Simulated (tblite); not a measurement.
C4H5Cl2FSi.
Numbering: `[CH3:1][C:2]#[C:3][SiH2:4][C:5]([F:6])([Cl:7])[Cl:8]` (hydrogens: H9, H10, H11 on C1; H12, H13 on Si4)

Computed with GFN2-xTB (tblite), gas phase: L-BFGS steps from a force-field or distance-geometry start until the largest atomic force falls under 0.01 eV/Å.

Step 7: E = -724.0195 eV
```
atom  x, y, z in Å  |  force x, y, z in eV/Å
C1      2.9376    0.3905    0.6845   -0.037  -0.009  -0.013
C2      1.5772   -0.0178    0.4369   -0.125  -0.010  -0.029
C3      0.4312   -0.3377    0.2234    0.003   0.007  -0.002
Si4    -1.2635   -1.0028   -0.0165   -0.102  -0.002  -0.008
C5     -2.3808    0.3589   -0.8861    0.092   0.089   0.001
F6     -3.6441   -0.0888   -1.0890   -0.002  -0.138   0.051
Cl7    -2.5276    1.8360    0.1036    0.078  -0.023   0.037
Cl8    -1.7468    0.8131   -2.4896    0.080  -0.021   0.017
H9      3.3583    0.8537   -0.2061   -0.007   0.017  -0.033
H10     3.5418   -0.4758    0.9507   -0.008  -0.026   0.001
H11     2.9673    1.1065    1.5039   -0.012   0.028   0.022
H12    -1.9505   -1.2896    1.2423    0.011   0.067   0.023
H13    -1.3045   -2.1457   -0.9262    0.029   0.021  -0.066
```

Step 8: E = -724.0218 eV
```
atom  x, y, z in Å  |  force x, y, z in eV/Å
C1      2.9377    0.3910    0.6844   -0.085  -0.023  -0.022
C2      1.5753   -0.0174    0.4365   -0.110  -0.004  -0.027
C3      0.4288   -0.3363    0.2221    0.003  -0.008   0.004
Si4    -1.2671   -1.0046   -0.0171   -0.027  -0.010   0.024
C5     -2.3769    0.3611   -0.8853    0.084   0.015   0.012
F6     -3.6391   -0.0917   -1.0865   -0.044  -0.132   0.037
Cl7    -2.5249    1.8334    0.1032    0.071   0.037   0.074
Cl8    -1.7452    0.8122   -2.4871    0.099  -0.004  -0.033
H9      3.3568    0.8543   -0.2085   -0.013  -0.001   0.012
H10     3.5402   -0.4781    0.9505   -0.023   0.020  -0.009
H11     2.9652    1.1077    1.5050    0.000  -0.002  -0.014
H12    -1.9521   -1.2855    1.2469    0.027   0.063  -0.026
H13    -1.3031   -2.1457   -0.9323    0.019   0.048  -0.031
```

Task: Estimate the geometry and energy of step 9. (The exact step hangs on the optimiser's Hessian estimate; all steps are aligned on step 8, rigid shifts and turns removed.)

Result: E = -724.0236 eV, largest force 0.120 eV/Å
```
atom  x, y, z in Å  |  force x, y, z in eV/Å
C1      2.9362    0.3912    0.6840   -0.101  -0.023  -0.024
C2      1.5725   -0.0170    0.4357   -0.060   0.008  -0.018
C3      0.4260   -0.3356    0.2210   -0.020  -0.025   0.005
Si4    -1.2705   -1.0062   -0.0172    0.037  -0.012   0.032
C5     -2.3728    0.3633   -0.8846    0.039  -0.052   0.014
F6     -3.6351   -0.0964   -1.0836   -0.023  -0.090   0.029
Cl7    -2.5213    1.8318    0.1042    0.059   0.064   0.082
Cl8    -1.7420    0.8113   -2.4856    0.096   0.006  -0.051
H9      3.3553    0.8547   -0.2101   -0.024  -0.016   0.044
H10     3.5383   -0.4795    0.9502   -0.042   0.052  -0.018
H11     2.9635    1.1085    1.5055    0.002  -0.029  -0.045
H12    -1.9529   -1.2810    1.2502    0.028   0.054  -0.048
H13    -1.3016   -2.1447   -0.9377    0.008   0.063  -0.003
```

The energy changes by -0.0018 eV. The first-order estimate −F·Δx gives -0.0025 eV and the mean of the old and new forces, exact on a quadratic surface, -0.0018 eV. The step makes an angle of 54° with the force vector and moves no atom by more than 0.007 Å.

What follows is the cost of the whole relaxation. On one thread, Arm Neoverse N1 (aarch64), shared host with 64 logical CPUs at a one-minute load of 60, this took 0.71 s.
